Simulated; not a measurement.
All-electron atom: Nb2+ in [Kr] 4d3. All-electron calculation, non-relativistic Kohn-Sham, r2SCAN, spin-polarised, spherical densities, point nucleus; open shells are filled with parallel spins first (spin-orbit coupling, left out, can overturn this in heavy ions); meta-GGA in the generalised Kohn-Sham scheme; relativity is left out, which matters for an element this heavy. Program: a radial shooting solver on a logarithmic mesh with Libxc functionals.

Local quantities along the radius. ELF = 1/(1 + alpha^2) is the electron localisation function; alpha = (tau - tau_W)/tau_unif compares the Pauli kinetic energy density with that of the uniform gas (summed over spins).

r (bohr)    ELF    alpha
0.001601  1.000  0.01868
0.002102  1.000  0.01974
0.002759  1.000  0.02122
0.003621  0.999  0.02334
0.004753  0.999  0.02646
0.006189  0.999  0.03103
0.008123  0.999  0.03849
0.01066   0.997  0.05109
0.014     0.995  0.07406
0.01837   0.986   0.1200
0.02411   0.953   0.2214
0.03165   0.824   0.4617
0.04154   0.513   0.9747
0.05453   0.308    1.500
0.07157   0.407    1.208
0.0932    0.665   0.7095
0.1223    0.769   0.5485
0.1606    0.602   0.8131
0.2108    0.295    1.546
0.2766    0.438    1.133
0.3631    0.739   0.5943
0.4766    0.753   0.5722
0.6256    0.391    1.247
0.8212    0.198    2.011
1.078     0.683   0.6818
1.415     0.779   0.5319
1.842     0.577   0.8559
2.418     0.242    1.769
3.174     0.066    3.769
4.166     0.010    9.775
5.468     0.001    41.05

On this mesh the ELF has minima near r = 0.055, 0.21, 0.82 bohr, which separate the shells, and maxima near 0.12 (0.77), 0.42 (0.78), 1.2 (0.79).

Time and hardware: the calculation behind this needed 0.13 s of wall time on one thread of Arm Neoverse V2. The host was shared with other jobs, which can slow a run.
